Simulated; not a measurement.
The numbers below are computed, except where a source is named.
No IV, 99 electrons, occupied as [Rn] 5f13.

Code: a radial shooting solver on a logarithmic mesh with Libxc functionals. Model: scalar-relativistic Kohn-Sham, LDA (Slater exchange, Perdew-Wang correlation), spin-polarised, spherical densities, finite nucleus; open shells are filled with parallel spins first (spin-orbit coupling, left out, can overturn this in heavy ions); Fermi nuclear charge, rms radius 5.9 fm (estimated from 0.836 A^(1/3) + 0.57 fm).

Energy parts (Ry):
| part | energy |
|---|---|
| total | -73044.9122 |
| kinetic | 90231.3385 |
| electron-nucleus | -188752.8167 |
| Hartree | 26583.2388 |
| exchange-correlation | -1106.6728 |

Orbitals (lengths in bohr, moments of r in powers of bohr; <r^-3> diverges for s and p1/2):
orbital  occ.  eigenvalue (Ry)  <r^-3>      <r^2>
1s up       1        -11014.70       -  0.0001929
1s down     1        -11014.70       -  0.0001929
2s up       1        -2147.988       -   0.002841
2s down     1        -2147.987       -   0.002841
2p up       3        -1711.311   74660   0.002707
2p down     3        -1711.310   74660   0.002707
3s up       1        -561.0942       -    0.01827
3s down     1        -561.0826       -    0.01827
3p up       3        -442.6415   18870    0.02053
3p down     3        -442.6293   18870    0.02053
3d up       5        -355.7458    1885    0.01727
3d down     5        -355.7357    1885    0.01727
4s up       1        -152.5933       -    0.08253
4s down     1        -152.5848       -    0.08253
4p up       3        -114.0692    5237    0.09953
4p down     3        -114.0613    5237    0.09953
4d up       5        -80.97751   486.1     0.1074
4d down     5        -80.96880   486.1     0.1074
4f up       7        -47.92004   112.7     0.1006
4f down     7        -47.90802   112.7     0.1006
5s up       1        -37.09118       -     0.3323
5s down     1        -37.05720       -     0.3321
5p up       3        -24.60789    1385     0.4325
5p down     3        -24.56672    1386     0.4323
5d up       5        -13.14456   108.5     0.5801
5d down     5        -13.09917   108.6     0.5800
5f up       7         -2.73837   13.93      1.222
5f down     6         -2.69616   13.88      1.231
6s up       1         -6.96195       -      1.586
6s down     1         -6.92561       -      1.590
6p up       3         -4.05551   213.6      2.539
6p down     3         -4.03049   212.0      2.551
6d up       0         -1.76329   8.351      5.717
6d down     0         -1.75287   8.229      5.765
7s up       0         -1.86117       -      8.787
7s down     0         -1.85557       -      8.824

The highest occupied level is 5f down at -36.683 eV. The spin density at the nucleus is -4.07 e/bohr^3 (1s 0.00, 2s -1.31, 3s -5.38, 4s 3.76, 5s -16.77, 6s 15.63). Spin moment in Bohr magnetons: 1. The electron density at the nucleus is 1.629e+07 e/bohr^3 (large components only).

Run time: the run behind this needed 0.19 s of wall time on one thread (processor not recorded).
